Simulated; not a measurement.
Program: an electronic-structure code. Geometries: PBE0-D4/def2-TZVP. ΔE: electronic, gas phase. CBS: MP2 limit from def2 TZ/QZ plus the TZ coupled-cluster correction, frozen cores. Functionals use def2-TZVPP. B3LYP here is the variant with VWN-RPA as its local correlation; programs differ in this. Elements past krypton have def2 core potentials. For Cd outer-core shells are correlated without core-valence functions, which leaves a few kJ/mol of doubt a bond. Each species was taken in one conformer, which may not be the lowest.

`[F][Cd][O][SiH3]` + `C=C[Si](N)(O)Cl` → `[SiH3][O][Cd][Cl]` + `C=C[Si](N)(O)F`  (redistribution)

| level | ΔE (kcal/mol) |
| --- | --- |
| B3LYP-D4 | -32.1 |
| ωB97M-V | -32.8 |
| B2PLYP | -33.2 |
| PBE | -29.4 |
| r2SCAN | -31.9 |
| PBE0 | -32.5 |
| HF/def2-TZVPP | -39.3 |
| MP2/CBS(def2) | -33.2 |

(1) What does CCSD(T)/CBS give? (An estimate is asked.)

Largest T1 diagnostic among the species: 0.016.

## Answers

(1) Computed: -33.4 kcal/mol. The listed levels differ from it by 1.3, 0.6, 0.2, 4.0, 1.5, 0.9, -5.9, 0.2 kcal/mol.

From PBE to PBE0 (25 % exact exchange), in def2-TZVPP and without D4, ΔE moves by −3.1 kcal/mol. In def2-TZVPP, CCSD(T) changes the Hartree–Fock value by +5.7 kcal/mol (the triples alone add +1.0 kcal/mol) and MP2 changes it by +6.0 kcal/mol.

CCSD(T)/CBS has its own doubt, a few kJ/mol and more with outer-core shells, so smaller differences from it don't rank the levels.

Wall times of runs on species here (7 to 12 atoms): PBE0-D4/def2-TZVPP single point (4 runs), 1.6 to 4.2 s each on 2 to 4 threads, plus one NVIDIA H100 GPU for one of the runs; CCSD(T)/def2-TZVPP single point (4 runs), 5.5 s to 6.5 min each on 2 to 4 threads, plus one NVIDIA H100 GPU for one of the runs. They ran on various AMD EPYC and Arm Neoverse processors (where recorded). Some hosts and some GPUs were shared, and the program was a development build.
